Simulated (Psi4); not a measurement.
hydrogen selenide (H2Se), singlet, geometry from GFN2-xTB.

Input for Psi4:
```
memory 2 GB

molecule {
0 1
  Se   -0.00212195    0.05573074   -0.00140146
  H    -0.99156528   -0.98670710    0.01758038
  H     1.06371165   -0.90813823    0.03006913
}

set basis def2-svp

energy('pbe')
print_variables()
```

Q: What does this run give for the nuclear repulsion energy, dipole moment, total energy?

A: 
| Quantity | Value |
|---|---|
| nuclear repulsion energy | 25.2919 Eh |
| dipole moment | 0.92 D |
| total energy | -2402.084727 Ha |
